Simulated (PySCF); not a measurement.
Run record: geometry optimisation, `[Cl][Zr+2]12345678([Cl])(<-[cH]9[cH]->1[cH]->2[cH-]->3[cH]->49)<-[cH]1[cH]->5[cH]->6[cH-]->7[cH]->81` (ZrCp2Cl2).

Method: PBE0-D3(BJ)/def2-SVP geometry optimisation, gas phase, def2 core potentials past Kr (PySCF 2.14.0). Start geometry: GFN2-xTB. The input is one job of a driver script: a line of settings, then coordinates in Å.

Input:
```
{"job": {"xc": "PBE0", "basis": "def2-SVP", "d3": "d3bj", "grid": 1, "maxiter": 30, "kind": "geom"}, "charge": 0, "multiplicity": 1}
Zr     0.693470    -0.001020     0.000660
C     -1.317930     0.187420     1.448500
C     -0.403830     1.182350     1.866530
C      0.719930     0.528400     2.431550
C      0.508830    -0.862350     2.341020
C     -0.741350    -1.078890     1.712450
H     -2.334810     0.362460     1.119890
H     -0.586910     2.251180     1.884430
H      1.552850     1.013960     2.926920
H      1.147740    -1.630090     2.760350
H     -1.233810    -2.038870     1.605410
C     -1.172060    -0.618460    -1.528700
C      0.010410    -1.163720    -2.076360
C      0.848260    -0.090320    -2.464140
C      0.178290     1.117770    -2.163250
C     -1.065090     0.794800    -1.575710
H     -2.059520    -1.180300    -1.262220
H      0.198870    -2.213730    -2.266880
H      1.796360    -0.179970    -2.983290
H      0.517200     2.112610    -2.427780
H     -1.855880     1.501570    -1.352850
Cl     2.295610     1.690940     0.013500
Cl     2.303370    -1.685720    -0.010020
```

Output:
```
step   0  E = -1353.44788137  max force = 0.020423
step   1  E = -1353.45692594  max force = 0.007690
step   2  E = -1353.45940236  max force = 0.006639
step   3  E = -1353.46077516  max force = 0.002755
step   4  E = -1353.46080437  max force = 0.001914
step   5  E = -1353.46085230  max force = 0.000910
step   6  E = -1353.46089243  max force = 0.000619
step   7  E = -1353.46092048  max force = 0.000706
step   8  E = -1353.46092618  max force = 0.000802
step   9  E = -1353.46092404  max force = 0.000770
step  10  E = -1353.46091911  max force = 0.000596
step  11  E = -1353.46092114  max force = 0.000621
step  12  E = -1353.46091929  max force = 0.000487
step  13  E = -1353.46091834  max force = 0.000433
step  14  E = -1353.46091749  max force = 0.000391
optimisation converged
```

Energies in Eh; «max force» is the largest Cartesian gradient component in Eh/bohr.

Question: How much energy does the optimisation release, in eV?

Answer: E(step 0) − E(last step) = 0.013036 Eh, which is 0.355 eV.

Summary of the converged run: final energy -1353.46092 Eh after 14 steps; dipole 4.57 D.

Hardware: one thread of an Arm Neoverse V2, on a shared host. Cost: 15 min of wall time, 1.7 GiB resident at most.
Labels such as C1 count atoms from 1, the log's own numbers from 0.
